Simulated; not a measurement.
Reactions of CH5FGeSiZn, SMILES `[F][Zn][GeH]1[CH2][SiH2]1`.

Calculated with an electronic-structure code (gas phase, PBE0-D4/def2-TZVP geometries, no zero-point term in ΔE). CCSD(T)/CBS adds triple-zeta CCSD(T) − MP2 to the extrapolated MP2 energy (def2 sets, frozen cores). This one scheme is used for every species. DFT in def2-TZVPP. For Ge outer-core shells are correlated without core-valence functions, which leaves a few kJ/mol of doubt a bond. Scalar relativity is left out up to krypton. One conformer a species, not always the lowest.

```csv
reaction,r2SCAN-D4 (kJ/mol),CCSD/CBS(def2) (kJ/mol),HF/CBS(def2) (kJ/mol),CCSD(T)/CBS(def2) (kJ/mol)
`[F][Zn][GeH]1[CH2][SiH2]1` + tert-butanol → `CC(C)(C)[O][Zn][F]` + `[CH2]1[SiH2][GeH2]1`,50,52,45,51
`[F][Zn][GeH]1[CH2][SiH2]1` + `OB(O)O` → `OB(O)[O][Zn][F]` + `[CH2]1[SiH2][GeH2]1`,54,49,34,51
`[F][Zn][GeH]1[CH2][SiH2]1` + CH₃OH → `C[O][Zn][F]` + `[CH2]1[SiH2][GeH2]1`,60,59,45,60
`[F][Zn][GeH]1[CH2][SiH2]1` + `[OH][AlH2]` → `[OH][AlH][Zn][F]` + `[CH2]1[SiH2][GeH2]1`,23,27,22,28
```

Largest T1 diagnostic: 0.017, for `C[O][Zn][F]`.

Wall times of runs on species here: PBE0-D4/def2-TZVP vibrational analysis (7 runs), 22 s to 4.9 min each. They ran on 2 to 4 threads of various AMD EPYC and Arm Neoverse processors (where recorded), plus one NVIDIA H100 GPU for 2 of the runs. Some shared hosts and GPUs; development build.
